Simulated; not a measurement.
Results of a calculation; reference values are marked as such.
All-electron atom: the caesium ion Cs4+ in [Kr] 4d9 5s2 5p3 4f1 (not the ground configuration).

Code: a radial shooting solver on a logarithmic mesh with Libxc functionals. Model: non-relativistic Kohn-Sham, PBE, spin-polarised, spherical densities, point nucleus; open shells are filled with parallel spins first (spin-orbit coupling, left out, can overturn this in heavy ions); relativity is left out, which matters for an element this heavy.

Energy parts (Ry):
| part | energy |
|---|---|
| total | -15098.1491 |
| kinetic | 15093.1110 |
| electron-nucleus | -35615.9193 |
| Hartree | 5793.9330 |
| exchange-correlation | -369.2738 |

Orbitals (lengths in bohr, moments of r in powers of bohr; r(max) is where P^2 peaks):
\begin{tabular}{lrrrrrr}
orbital & occ. & eigenvalue (Ry) & <r^4> & r(max) & <r> & <r^2> \\ \hline
1s up & 1 & -2519.836 & 2.632e-06 & 0.01830 & 0.02763 & 0.001021 \\
1s down & 1 & -2519.823 & 2.632e-06 & 0.01830 & 0.02763 & 0.001021 \\
2s up & 1 & -388.0323 & 0.0004624 & 0.1009 & 0.1187 & 0.01653 \\
2s down & 1 & -387.9947 & 0.0004623 & 0.1009 & 0.1187 & 0.01653 \\
2p up & 3 & -365.8811 & 0.0002995 & 0.07882 & 0.1010 & 0.01238 \\
2p down & 3 & -365.8466 & 0.0002995 & 0.07882 & 0.1010 & 0.01238 \\
3s up & 1 & -83.39193 & 0.01886 & 0.2860 & 0.3131 & 0.1118 \\
3s down & 1 & -83.35131 & 0.01882 & 0.2860 & 0.3130 & 0.1117 \\
3p up & 3 & -73.97256 & 0.01787 & 0.2726 & 0.3032 & 0.1064 \\
3p down & 3 & -73.92941 & 0.01783 & 0.2726 & 0.3031 & 0.1063 \\
3d up & 5 & -56.46120 & 0.01409 & 0.2211 & 0.2737 & 0.08837 \\
3d down & 5 & -56.41299 & 0.01406 & 0.2211 & 0.2737 & 0.08830 \\
4s up & 1 & -18.44521 & 0.5025 & 0.6688 & 0.7218 & 0.5873 \\
4s down & 1 & -18.28582 & 0.5007 & 0.6689 & 0.7215 & 0.5867 \\
4p up & 3 & -15.03926 & 0.6065 & 0.6831 & 0.7482 & 0.6360 \\
4p down & 3 & -14.87837 & 0.6027 & 0.6832 & 0.7476 & 0.6347 \\
4d up & 5 & -9.14107 & 1.003 & 0.7146 & 0.8216 & 0.7830 \\
4d down & 4 & -8.97313 & 0.9838 & 0.7145 & 0.8191 & 0.7774 \\
5s up & 1 & -4.82987 & 14.06 & 1.552 & 1.681 & 3.149 \\
5s down & 1 & -4.54991 & 14.50 & 1.545 & 1.686 & 3.180 \\
5p up & 3 & -3.88190 & 20.83 & 1.687 & 1.844 & 3.805 \\
5p down & 0 & -3.60816 & 22.27 & 1.686 & 1.866 & 3.908 \\
4f up & 1 & -2.65323 & 8.263 & 0.8265 & 1.236 & 1.928 \\
4f down & 0 & -2.44440 & 8.237 & 0.8180 & 1.219 & 1.890 \\
\end{tabular}

The highest occupied level is 4f up at -36.099 eV. The configuration is held as typed, so some empty levels lie below it. Virial ratio -V/T = 2.00033. Summed over all electrons, <r^2> = 33.54 bohr^2, which gives a Langevin (diamagnetic) susceptibility term of -26.6 x 10^-6 cm^3/mol. The spin density at the nucleus is -1.2115 e/bohr^3 (1s -0.3471, 2s -0.3418, 3s -0.3629, 4s 0.1085, 5s -0.2682). The electron density at the nucleus is 1.177e+05 e/bohr^3. The density falls to 0.001 e/bohr^3 at r = 3.44 bohr. Spin moment in Bohr magnetons: 5.

Run time: the calculation behind this took 0.26 s (wall time) on one thread of Arm Neoverse N1. The host was shared with other jobs.
